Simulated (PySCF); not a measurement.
## Distorted geometries of [Gd(HCOO)2]+

[Gd(HCOO)2]+ (singlet in the valence; each metal's 4f electrons, 7 of them, lie in its core potential, out of spins and levels). PySCF 2.14.0, RKS B3LYP, Gd lcecp-1-SVP with ECP53, O def2-SVP, C def2-SVP, H def2-SVP; non-relativistic Hamiltonian with scalar-relativistic core potentials where named; density fitting; no spin-orbit coupling. Relaxed geometry:

```xyz
9

Gd    0.0000    0.0000    0.0000
O     0.7796    0.7796    1.9882
O    -0.7796   -0.7796    1.9882
C     0.0000    0.0000    2.6314
H     0.0000    0.0000    3.7379
O     0.7796   -0.7796   -1.9882
O    -0.7796    0.7796   -1.9882
C     0.0000    0.0000   -2.6314
H     0.0000    0.0000   -3.7379
```

Order these distorted geometries by energy above the relaxed one, lowest first.
A.
```xyz
9

Gd   -0.0277    0.0084   -0.0013
O     0.7302    0.7111    2.0002
O    -0.7746   -0.8403    2.0448
C     0.0041    0.0487    2.6083
H     0.0446   -0.0026    3.7416
O     0.8061   -0.7271   -2.0419
O    -0.8004    0.7796   -1.9804
C    -0.0099    0.0044   -2.6241
H     0.0276    0.0178   -3.7471
```
B.
```xyz
9

Gd    0.2959    0.0331   -0.0623
O     0.7356    1.0255    2.1442
O    -0.7857   -0.6534    1.9351
C    -0.0702   -0.0761    2.8077
H    -0.1059   -0.0844    3.6101
O     0.6832   -1.0506   -2.0056
O    -0.6834    0.6365   -2.0601
C    -0.1584    0.0323   -2.5878
H     0.0889    0.1371   -3.7813
```
C.
```xyz
9

Gd    0.1444   -0.0163    0.0587
O     0.8042    0.8957    2.0196
O    -0.8794   -0.8082    2.0673
C    -0.1578   -0.1465    2.6873
H     0.1088    0.0851    3.5104
O     0.7743   -0.7906   -1.8653
O    -0.7533    0.7692   -2.2163
C     0.0509   -0.0685   -2.7165
H    -0.0923    0.0801   -3.5451
```

A (0.71 eV), C (5.61 eV), B (10.72 eV).

Which forces (eV/Å) act in the one that lies 10.72 eV up?


```
Gd    0.54  -0.52   2.30
O    -2.32  -4.89   1.96
O     0.67  -0.90   1.37
C     2.82   6.05 -31.40
H    -0.98  -0.96  25.78
O    -1.81   2.70   0.74
O   -29.36  33.04  28.33
C    31.04 -33.90 -31.09
H    -0.61  -0.62   2.02
```
Forces carry noise of the integration grid, about 0.01 to 0.03 eV/Å.

A frequency check found unstable modes (2, the lowest at -28 cm⁻¹), so the relaxed geometry is a saddle point, or these are noise. An lcecp potential fixes the number of 4f electrons, so in runs with it no electron can move into or out of that shell.

Timing: 4 timed runs behind this (inputs of 9 atoms) needed 7.7 to 48 s of wall time each, on 2 threads of Arm Neoverse V1. The hosts were shared with other jobs, which can slow a run.
